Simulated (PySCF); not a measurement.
**¹⁷O chemical shifts**

- σ from GIAO-PBE0/pcSseg-1
- GFN2-xTB structure
- program: PySCF 2.14.0 with density-fitted response routines
- one conformer, rapidly exchanging positions averaged, no solvent model, non-relativistic

Shieldings were converted by a linear fit to measured shifts: ¹⁷O: δ = 266.70 − 0.911σ (rms 10.7 ppm, 155 shifts, 12.2 ppm with the 3 outliers that the fit left out vs liquid water, solution or neat liquid). A few per cent of atoms miss by over 2 rms, more outside the fitted compound classes.

Give the ¹⁷O shifts of `CCS(=O)(=O)[C@H](C)OC=O`, `CCCO`, `[SiH3]O[C@@H]1C[SiH2]O[Si@H]1Cl`, `C[C@@]1(C(=O)O)CCC1=S`.

## Answers


```
                                                             compound                                      environment  δ (ppm)
[CH3:1][CH2:2][S:3](=[O:4])(=[O:5])[C@H:6]([CH3:7])[O:8][CH:9]=[O:10]                       O10: ester carbonyl oxygen    370.9
[CH3:1][CH2:2][S:3](=[O:4])(=[O:5])[C@H:6]([CH3:7])[O:8][CH:9]=[O:10]                          O8: ester alkoxy oxygen    174.0
[CH3:1][CH2:2][S:3](=[O:4])(=[O:5])[C@H:6]([CH3:7])[O:8][CH:9]=[O:10]                                   O5: S=O oxygen    136.2
[CH3:1][CH2:2][S:3](=[O:4])(=[O:5])[C@H:6]([CH3:7])[O:8][CH:9]=[O:10]                                   O4: S=O oxygen    125.6
                                                                 CCCO                                   alcohol oxygen      3.3
            [SiH3:1][O:2][C@@H:3]1[CH2:4][SiH2:5][O:6][Si@H:7]1[Cl:8]  O6: oxygen bonded to 2 Si, in a 5-membered ring     26.3
            [SiH3:1][O:2][C@@H:3]1[CH2:4][SiH2:5][O:6][Si@H:7]1[Cl:8]                       O2: oxygen bonded to C, Si    -26.0
       [CH3:1][C@@:2]1([C:3](=[O:4])[OH:5])[CH2:6][CH2:7][C:8]1=[S:9]                              O4: carbonyl oxygen    350.4
       [CH3:1][C@@:2]1([C:3](=[O:4])[OH:5])[CH2:6][CH2:7][C:8]1=[S:9]                         O5: acid hydroxyl oxygen    144.5
```

In solution the two oxygens of a carboxylic acid give one averaged line by proton exchange, and hydrogen bonding shields acid and N–H amide carbonyl oxygens by tens of ppm; neither is in these numbers.

Time and hardware: 4 timed runs behind this (PBE0/pcSseg-1 NMR shielding; inputs of 12 to 20 atoms) took 6.7 to 77 s of wall time each, on one thread of Arm Neoverse V1 or Intel Xeon Platinum 8375C (where recorded). Some hosts were shared, so the times are rough.
